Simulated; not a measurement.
Two structures of CH5FOSSi, closed shell, reached by relaxing down either side of one saddle point (PBE0-D4/def2-TZVP). Energies are electronic, without zero-point energy. Basis: def2-TZVPP and def2-QZVPP; cores frozen in the correlated methods. Extrapolation: Hartree–Fock as exp(−7.88 √X), correlation as X^−2.97. First:

```xyz
10
angstrom
H 1.6667 1.0259 -1.3143
S 1.6819 -0.0910 -0.5496
C 0.0134 0.0190 -0.0207
Si -0.5823 -1.3761 1.1654
O -0.7599 0.9006 -0.3508
H -0.1884 2.0398 -1.3465
F 0.3692 2.5652 -1.9119
H -0.9940 -0.7170 2.4262
H 0.5271 -2.3321 1.3952
H -1.7339 -2.0345 0.5071
```

Second:

```
10
angstrom
H 1.3998 1.6250 -1.6205
S 1.6791 -0.0771 -0.5394
C 0.1168 -0.0249 -0.0295
Si -0.5902 -1.3494 1.1467
O -0.7605 0.8932 -0.3603
H -0.3616 1.5644 -0.9652
F 0.8320 2.3445 -1.9212
H -1.0103 -0.6631 2.3932
H 0.4634 -2.3508 1.4111
H -1.7685 -1.9618 0.4852
```

Which bonds change from the first to the second?

CH₄OSSi ([O][C]([SiH3])[SH]) + HF → CH₄OSSi ([OH][C]([SiH3])[S]) + HF; bonds formed: H1–F7, O5–H6; bonds broken: H1–S2, H6–F7.

Give the saddle point's structure and its height above each. (To be estimated.)

By the calculation: 12.61 kcal/mol above the first and 12.52 kcal/mol above the second (CCSD(T) at an estimated basis limit (MP2 extrapolated from triple and quadruple zeta, plus CCSD(T) − MP2 in triple zeta)).
| atom | x (Å) | y (Å) | z (Å) |
| --- | --- | --- | --- |
| H1 | 1.3952 | 1.2898 | -1.3847 |
| S2 | 1.6753 | 0.0126 | -0.5977 |
| C3 | 0.0671 | 0.0444 | -0.0610 |
| Si4 | -0.5724 | -1.3180 | 1.1192 |
| O5 | -0.7565 | 0.9427 | -0.3994 |
| H6 | -0.2192 | 1.6929 | -1.1064 |
| F7 | 0.6120 | 2.2262 | -1.7637 |
| H8 | -0.9740 | -0.6466 | 2.3779 |
| H9 | 0.5152 | -2.2945 | 1.3498 |
| H10 | -1.7428 | -1.9496 | 0.4660 |

The T1 diagnostic stays at or below 0.019.

Labels in which every atom is bracketed show which atoms are joined, not bond orders.

For scale, one of the runs: CCSD(T)/def2-TZVPP, 247 basis functions, launched by `dft run in.yaml --threads 4 --pin off --events-out ev --progress --plain --max-ram 9574MiB`. Time: 3.1 min of wall clock on 4 CPU threads of an Arm Neoverse V1; the host was shared. Peak host memory: 5.1 GiB.
